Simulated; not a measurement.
`C[SiH2]C(F)(F)F` + H₂O → `OC(F)(F)F` + `C[SiH3]` at 700 K and 1 bar (formal hydrolysis of a C–Si bond).

Computed with an electronic-structure code on PBE0-D4/def2-TZVP structures; ΔE is electronic, products minus reactants. CBS: MP2 limit from def2 TZ/QZ plus the TZ coupled-cluster correction, frozen cores. This one scheme is used for every species. One conformer a species, not always the lowest.

```csv
species,CCSD(T)/CBS energy (Eh),H − E (kJ/mol),S (J/(mol·K))
`C[SiH2]C(F)(F)F`,-667.57559,264.1,490.8
H₂O,-76.37941,80.5,218.4
`OC(F)(F)F`,-413.21409,127.1,364.8
`C[SiH3]`,-330.73916,210.8,332.0
```

H − E and S are ideal-gas, rigid-rotor, harmonic terms from PBE0-D4/def2-TZVP, for one conformer and one mirror image of each species. 1 Eh = 2625.50 kJ/mol, R = 8.31446 J/(mol·K).

**Question.** By hand: ΔE, ΔH, ΔS and ΔG.

**Answer.** ΔE = (-413.21409) + (-330.73916) − (-667.57559) − (-76.37941) = 0.00175 Eh = 4.6 kJ/mol. Δ(H − E) = 127.1 + 210.8 − 264.1 − 80.5 = -6.7, so ΔH = -2.1 kJ/mol. ΔS = 364.8 + 332.0 − 490.8 − 218.4 = -12.4 J/(mol·K). ΔG = -2.1 − 700 × (-12.4)/1000 = 6.6 kJ/mol.

**Question.** By hand: the equilibrium constant, and the temperature at which ΔG would vanish if ΔH and ΔS stayed fixed.

**Answer.** log₁₀ K = −ΔG/(RT ln 10) = -0.5. ΔG = 0 at ΔH/ΔS = 169 K, though so small a ΔH makes that figure unsure.

TΔS isn't small against ΔH here. A doubt of 5 kJ/mol in ΔE shifts log₁₀ K by 0.4 here. Other conformers and mirror images would add mixing entropy, several J/(mol·K) or more a flexible species. Modes under 60 cm⁻¹, often nearly free rotors, make the harmonic entropy too high. These are equilibria of isolated gas molecules and say nothing of rates. Largest T1 diagnostic: 0.012 (customary marks: 0.02 for closed shells, 0.045 for open ones).

Wall times of runs on species here (3 to 11 atoms): PBE0-D4/def2-TZVP relaxation (4 runs), 0.8 to 26 s each; PBE0-D4/def2-TZVP vibrational analysis (4 runs), 0.8 s to 3.1 min each. They ran on 2 to 4 threads of Arm Neoverse V1 or Arm Neoverse V2 (where recorded). Some hosts were shared with other jobs. The program was a development build.
